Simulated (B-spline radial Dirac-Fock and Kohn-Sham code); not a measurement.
# Magnetic form factor of the 4f shell of Th³⁷⁺

System: Th³⁷⁺, configuration [Kr] 4d10 4f7.

Input file task.json (cfg lists n, l and occupation; rrms is the nuclear radius in fm):

```json
{"items": [{
  "Z": 90,
  "q": 37,
  "cfg": [[1, 0, 2], [2, 0, 2], [2, 1, 6], [3, 0, 2], [3, 1, 6], [3, 2, 10], [4, 0, 2], [4, 1, 6], [4, 2, 10], [4, 3, 7]],
  "A": 232,
  "rrms": 5.7848,
  "do": ["scatter"],
  "s": [0.0, 0.05, 0.1, 0.15, 0.2, 0.25, 0.3, 0.35, 0.4, 0.45, 0.5, 0.6, 0.7, 0.8, 0.9, 1.0, 1.1, 1.2, 1.4, 1.6, 1.8, 2.0, 2.5, 3.0, 3.5, 4.0, 5.0, 6.0],
  "pz": [0, 0.1, 0.2, 0.3, 0.4, 0.5, 0.6, 0.8, 1.0, 1.2, 1.4, 1.6, 1.8, 2.0, 2.5, 3.0, 4.0, 5.0, 7.0, 10.0, 15.0, 20.0, 30.0, 40.0, 60.0, 100.0],
  "hv_scatter": [2000, 8047.8, 10000, 30000, 50000, 100000, 500000, 1000000]
}]}
```

Run with: `python xray_run.py task.json out`

Method: relativistic Hartree-Fock (Dirac-Fock) wave functions, averaged over the configuration. Computed with a B-spline atomic structure program. ⟨j_K⟩ is the integral of the 4f radial density with the spherical Bessel function j_K(4πsr), s = sin θ/λ.

Hund's rules give S = 7/2, L = 0, J = 7/2 for 4f7, so g = 2.000, and the dipole approximation is F = ⟨j0⟩ + C₂⟨j2⟩ with C₂ = (2 − g)/g = 0.000.

| s (Å⁻¹) | ⟨j0⟩ | ⟨j2⟩ | ⟨j4⟩ | ⟨j6⟩ | F (dipole) |
| --- | --- | --- | --- | --- | --- |
| 0 | 1.0000 | 0.0000 | 0.0000 | 0.0000 | 1.0000 |
| 0.05 | 0.9977 | 0.0009 | 0.0000 | 0.0000 | 0.9977 |
| 0.1 | 0.9910 | 0.0036 | 0.0000 | 0.0000 | 0.9910 |
| 0.15 | 0.9799 | 0.0080 | 0.0000 | 0.0000 | 0.9799 |
| 0.2 | 0.9646 | 0.0141 | 0.0001 | 0.0000 | 0.9646 |
| 0.25 | 0.9452 | 0.0217 | 0.0002 | 0.0000 | 0.9452 |
| 0.3 | 0.9220 | 0.0307 | 0.0004 | 0.0000 | 0.9220 |
| 0.35 | 0.8953 | 0.0409 | 0.0007 | 0.0000 | 0.8953 |
| 0.4 | 0.8654 | 0.0522 | 0.0012 | 0.0000 | 0.8654 |
| 0.45 | 0.8327 | 0.0644 | 0.0018 | 0.0000 | 0.8327 |
| 0.5 | 0.7976 | 0.0772 | 0.0027 | 0.0001 | 0.7976 |
| 0.6 | 0.7215 | 0.1040 | 0.0053 | 0.0002 | 0.7215 |
| 0.7 | 0.6404 | 0.1309 | 0.0091 | 0.0004 | 0.6404 |
| 0.8 | 0.5573 | 0.1565 | 0.0142 | 0.0008 | 0.5573 |
| 0.9 | 0.4752 | 0.1793 | 0.0208 | 0.0015 | 0.4752 |
| 1 | 0.3963 | 0.1984 | 0.0286 | 0.0026 | 0.3963 |
| 1.1 | 0.3227 | 0.2131 | 0.0374 | 0.0041 | 0.3227 |
| 1.2 | 0.2556 | 0.2232 | 0.0471 | 0.0060 | 0.2556 |
| 1.4 | 0.1441 | 0.2294 | 0.0672 | 0.0117 | 0.1441 |
| 1.6 | 0.0634 | 0.2196 | 0.0861 | 0.0194 | 0.0634 |

Radial moments of the shell: ⟨r²⟩ = 0.1223, ⟨r⁴⟩ = 0.02418, ⟨r⁶⟩ = 0.007083 in powers of bohr.
